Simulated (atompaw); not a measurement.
## PBE PAW (atompaw) dataset for polonium (Po), scalar-relativistic all-electron reference.

The input file (atompaw 4.2.0.5):

```
Po 84
GGA-PBE scalarrelativistic loggrid 2001 logderivrange -15 5 501
6 6 5 4 0 0
6 1 3
0 0 0
c
c
c
c
v
v
c
c
c
v
v
c
c
v
c
2
1.35 1.05 1.30 1.25
n
n
y
0.2
n
custom rrkj gramschmidtortho besselshape
bessel
1.35
1.35
1.35
1.35
1.35
1.30
PWSCFOUT
UPFDX 0.0125d0 UPFXMIN -7.d0 UPFZMESH 84.d0
END
```

Command:

```bash
atompaw < Po.input > Po.log
```

Output (summary file):

```
Completed calculations for Po (AE)

 Exchange-correlation type: GGA, Perdew-Burke-Ernzerhof

 Radial integration grid is logarithmic
 r0 =   8.2082241E-05 h =   6.8949083E-03   n =      2001 rmax =   8.0000000E+01

 Scalar relativistic calculation

 AEatom converged in  34 iterations
   nz     =  84.00
   delta  =       2.585902746351E-15

 All Electron Orbital energies:
  n  l      occupancy      energy
  1  0      2.0000000E+00 -6.8573663E+03
  2  0      2.0000000E+00 -1.2381281E+03
  3  0      2.0000000E+00 -3.0097356E+02
  4  0      2.0000000E+00 -7.0484494E+01
  5  0      2.0000000E+00 -1.3265607E+01
  6  0      2.0000000E+00 -1.8361700E+00
  2  1      6.0000000E+00 -1.0558666E+03
  3  1      6.0000000E+00 -2.4910425E+02
  4  1      6.0000000E+00 -5.3499284E+01
  5  1      6.0000000E+00 -8.4349399E+00
  6  1      3.0000000E+00 -9.5329410E-01
  3  2      1.0000000E+01 -1.9791300E+02
  4  2      1.0000000E+01 -3.4362796E+01
  5  2      1.0000000E+01 -3.0699467E+00
  4  3      1.4000000E+01 -1.3356853E+01

 Total energy
   Total                    :   -44384.75509218095976

 ---
 Completed calculations for Po (SC)

 Exchange-correlation type: GGA, Perdew-Burke-Ernzerhof

 Radial integration grid is logarithmic
 r0 =   8.2082241E-05 h =   6.8949083E-03   n =      2001 rmax =   8.0000000E+01

 Scalar relativistic calculation

 SCatom converged in   4 iterations
   nz     =  84.00
   delta  =       1.718345793064E-14

 Valence Electron Orbital energies:
  n  l      occupancy      energy
   5  0      2.0000000E+00 -1.3265607E+01
   6  0      2.0000000E+00 -1.8361700E+00
   5  1      6.0000000E+00 -8.4349399E+00
   6  1      3.0000000E+00 -9.5329410E-01
   5  2      1.0000000E+01 -3.0699467E+00

 Total energy
   Total                    :   -44384.75509219025844
   Valence                  :    -1232.78095437515276

 PAW parameters:
       lmax =            2
         rc =    1.3501033865264322
        irc =         1409
   rc_shape =    1.0533202791119782
    rc_vloc =    1.3043495642220728
    rc_core =    1.2514869329679752
   Vloc: truncated form - Vps(r)=A.sin(qr)/r for r<rc
   Projector type: RRKJ pseudization + Gram-Schmidt ortho.
   Bessel compensation charge shape zeroed at   1.0533E+00

 Number of basis functions     6
 No.   n  nodes  l      Energy         Cp coeff         Occ
  1    5    4    0   -0.1326561E+02  0.1000000E+01  0.2000000E+01
  2    6    5    0   -0.1836170E+01 -0.8841182E-01  0.2000000E+01
  3    5    3    1   -0.8434940E+01  0.1000000E+01  0.6000000E+01
  4    6    4    1   -0.9532941E+00  0.9055752E+00  0.3000000E+01
  5    5    2    2   -0.3069947E+01  0.1000000E+01  0.1000000E+02
  6  999    3    2    0.2000000E+00  0.1873291E-01  0.0000000E+00

 Eigenvalues of overlap operator (in the basis of projectors):
    1        8.16417653E-02
    2        8.38378993E-02
    3        2.81769265E-01
    4        7.57746592E-01
    5        1.89100477E+00
    6        1.69496813E+01

 Orbital leakage outside PAW augmentation regions
   orb  is_core?  %out_of_sphere
   1 0    T           0.00
   2 0    T           0.00
   3 0    T           0.00
   4 0    T           0.00
   5 0    F           3.18
   6 0    F          87.39
   2 1    T          -0.00
   3 1    T           0.00
   4 1    T           0.00
   5 1    F           8.84
   6 1    F          94.76
   3 2    T           0.00
   4 2    T           0.00
   5 2    F          29.44
   4 3    T           0.09

 Summary of PAW energies
   Total valence energy     :  -1232.77605927465220
   Smooth energy            :    821.91802501303266
   One center               :  -2054.69408428768475
   Smooth kinetic           :    182.40671273764508
   Vloc energy              :    256.45181862814593
   Smooth exch-corr         :    -50.36400326098325
   One-center xc            :   -754.71596599512168

  Detected negative values for pseudo core + nhat
    which may cause trouble
  Please try reducing rc_core and or adjusting compensation charge shape
```

The run took about 11 s on one core of a shared server CPU.
